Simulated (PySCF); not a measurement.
Isomers of C6H8FNS, one GFN2-xTB conformer each. Single-point energies are computed at PBE0/pcSseg-1 (PySCF, gas phase, no added dispersion term), electronic only.

```
           SMILES  GFN2-xTB relative energy (kJ/mol)
N#C[C@]1(F)CCCCS1                               54.0
    CNc1c(F)csc1C                                0.0
```

Conformers: `[N:1]#[C:2][C@:3]1([F:4])[CH2:5][CH2:6][CH2:7][CH2:8][S:9]1` with C2–C3–C5–C6 179°, C3–C5–C6–C7 62°, C5–C6–C7–C8 -63°, C6–C7–C8–S9 65°; `[CH3:1][NH:2][c:3]1[c:4]([F:5])[cH:6][s:7][c:8]1[CH3:9]` with C1–N2–C3–C4 32°.

Q: What does PBE0/pcSseg-1 give for the same structures?

A: 
```json
{"SMILES": "N#C[C@]1(F)CCCCS1", "PBE0/pcSseg-1 E (Eh)": "-785.58335", "PBE0/pcSseg-1 (kJ/mol)": "0.0", "GFN2-xTB (kJ/mol)": "54.0", "point group": "C1"}
{"SMILES": "CNc1c(F)csc1C", "PBE0/pcSseg-1 E (Eh)": "-785.57886", "PBE0/pcSseg-1 (kJ/mol)": "11.8", "GFN2-xTB (kJ/mol)": "0.0", "point group": "C1"}
```

GFN2-xTB puts CNc1c(F)csc1C lowest instead. As drawn, the lower has a C≡N group, which the higher lacks; the higher has an aromatic ring and an N–H bond, which the lower lacks.

Q: Which frontier levels, dipoles and rotational constants go with these structures?

A: 
| SMILES | HOMO (eV, PBE0/pcSseg-1) | LUMO (eV) | dipole (D) | A, B, C (MHz) |
| --- | --- | --- | --- | --- |
| N#C[C@]1(F)CCCCS1 | -7.28 | -0.30 | 5.08 | 2338, 1171, 987.3 |
| CNc1c(F)csc1C | -5.66 | -0.12 | 2.15 | 1994, 1284, 794.8 |

Time and hardware: of two timed runs behind this (PBE0/pcSseg-1 NMR shielding; inputs of 17 atoms), the shorter needed 24 s of wall time and the longer 44 s, on one thread of Arm Neoverse V1 (where recorded). Some hosts were shared, so the times are rough.
